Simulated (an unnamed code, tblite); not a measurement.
Species of one formula, MnHg$_{7}$Te$_{7}$Br$_{2}$ (sextet), each relaxed with r2SCAN-D4/def2-SVP in the unnamed code.

In the def2 sets Hg, Te take a core potential; there is no spin–orbit coupling. The xTB rows come from tblite. B3LYP takes the VWN-RPA correlation. Single mean-field runs in def2-SVP, def2-mTZVP are fitted with def2-universal-jkfit.

Other spin states weren't relaxed.

A: MnHg₇Te₇Br₂

Cartesian coordinates in Å:
```
Br -0.499 -3.281 -4.852
Br -4.257 0.283 0.615
Hg 2.270 2.086 1.356
Hg 0.480 -0.107 4.080
Hg 0.091 2.326 -1.563
Hg -2.284 -0.478 -1.138
Hg 0.233 -1.375 -3.346
Hg -2.469 -0.987 2.515
Hg 3.070 0.791 -1.670
Mn 0.737 -0.724 0.700
Te -0.563 1.830 1.138
Te -1.463 0.933 -3.419
Te -2.013 -0.049 5.031
Te -1.313 -2.549 0.502
Te 2.860 3.432 -1.170
Te 2.308 -1.754 -1.464
Te 2.812 -0.376 2.683
```

B: MnHg7Te7Br2

```csv
atom,x (Å),y (Å),z (Å)
Br1,-1.091,-4.794,-1.846
Br2,0.740,3.027,-2.868
Hg3,1.693,2.424,2.564
Hg4,0.576,-4.408,-0.006
Hg5,2.448,1.926,-0.695
Hg6,-0.437,0.450,-2.507
Hg7,-1.677,0.661,1.574
Hg8,-0.209,3.839,0.021
Hg9,-2.438,-1.877,-1.147
Mn10,0.774,-1.487,1.534
Te11,0.477,0.355,3.665
Te12,2.467,4.335,0.752
Te13,2.234,-3.708,1.905
Te14,-2.684,-0.666,-3.528
Te15,-2.620,2.717,0.053
Te16,-2.015,-2.141,1.527
Te17,1.763,-0.649,-0.998
```

Problem. Estimate their order by electronic energy at PBE0-D4/def2-SVP, counted from the lowest.

Solution. B (0.0) < A (1.0), in kcal/mol.

Problem. Do the other levels pick the same lowest one?

Solution. Not GFN1-xTB, PBE-D4/def2-SVP. Energies above each level's lowest (kcal/mol):

```csv
level,A,B
GFN1-xTB,0.0,32.0
GFN2-xTB,2.1,0.0
PBE-D4/def2-SVP,0.0,0.0
r2SCAN-D4/def2-SVP,4.0,0.0
r2SCAN-D4/def2-mTZVP,0.1,0.0
B3LYP-D4/def2-SVP,3.9,0.0
PBE0-D4/def2-SVP,1.0,0.0
```
Point groups (tolerance 0.1 Å): A not assigned, B not assigned.

Time and hardware: 14 timed runs behind this (inputs of 17 atoms), on 1 to 2 threads of AMD EPYC 7R13, plus one NVIDIA H100 GPU for 10 of the runs. Of these: PBE0-D4/def2-SVP single point in the unnamed code (2 runs), 19 to 25 s each on one NVIDIA H100 GPU, with 2 threads. The times give a sense of scale. The hosts and some GPUs were shared with other jobs. The unnamed code was a development build.
